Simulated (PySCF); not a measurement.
## Dipole moment and polarisability of `S=C=[N][Cu]<-[AsH3]`

CH3AsCuNS (singlet state).
Structure used (PBE0-D3(BJ)/def2-SVP), in Å, numbered top down from 1:
```xyz
8
CH3AsCuNS angstrom
Cu    -0.0093    0.0138   -0.2460
As     0.0058   -0.0421    2.0233
H     -1.2981    0.1148    2.7656
H      0.8057    0.9855    2.7842
H      0.5097   -1.2704    2.7395
N     -0.0136    0.0559   -2.0596
C      0.0370    0.0384   -3.2465
S      0.1008    0.0184   -4.8444
```

Level: B3LYP/def2-SVPD (PySCF), static field, nuclei fixed, core orbitals frozen in the response. The polarisability tensor in these axes (au):

```
x    70.54  -0.01  -2.14
y    -0.01  70.49  -0.59
z    -2.14  -0.59 185.97
```

Problem. What are the eigenvalues, a third of the trace, and Δα (Δα² = ½Σ(αi − αj)² over the three pairs)?

Solution. Principal values 70.47, 70.51 and 186.01 au; mean 109.00 au = 16.15 Å³ = 17.97 × 10⁻⁴⁰ C²·m²/J; Δα = 115.52 au (106 % of the mean).

Problem. What is the dipole moment, and where does it point?

Solution. (-0.09, -0.15, 10.97) D, 10.98 D in size, pointing from the negative to the positive side. Measured along this direction, the outermost atoms are S8 at the negative end and H3, H4 and H5 at the positive end.

Problem. Refractivity n − 1 of an ideal gas of it at 298.15 K and 1 atm, from the electronic α?

Solution. N = p/kT = 2.4615 × 10¹⁹ cm⁻³, so n − 1 = 2π × N × 16.15 × 10⁻²⁴ cm³ = 2498 × 10⁻⁶ at long wavelengths.

Problem. What depolarisation ratio follows for Rayleigh scattering of linearly polarised light, taking the static tensor?

Solution. ρ = 3Δα²/(45ᾱ² + 4Δα²) = 40036.7/(534644 + 53382.3) = 0.0681.

Problem. Molar refractivity from α?

Solution. Lorentz–Lorenz: R = (4π/3)N_A α = 2.5225 cm³/(mol·Å³) × 16.15 Å³ = 40.7 cm³/mol, in the limit of long wavelengths.

Problem. Give the eigenvalues of the traceless quadrupole moment Θ = ½Σq(3rr − r²1), origin at the centre of nuclear charge.

Solution. -13.85, 6.92, 6.93 D·Å. The values depend on the origin, since the dipole doesn't vanish. The electronic extent ⟨r²⟩ about the same centre is 2327 bohr², a root-mean-square distance of 2.63 Å for the 94 electrons.

Problem. Find the Langevin capture rate constant for NH4+ (18.034 u) meeting this molecule (198.850 u), k = 2.342 × 10⁻⁹ cm³/s × √(α in Å³ / reduced mass in u).

Solution. The reduced mass is 16.53 u, so k = 2.31 × 10⁻⁹ cm³/s. The formula leaves out the permanent dipole, which adds to the capture rate.

Geometry: PBE0-D3(BJ)/def2-SVP; no solvent, vibrations or thermal averaging. The calculation is non-relativistic, for arsenic too.

The TDDFT B3LYP/def2-SVPD run behind this (8 atoms in its input) took 39 s on one thread of Arm Neoverse V2, with a peak memory of 0.75 GiB. The host was shared, so the time is rough.
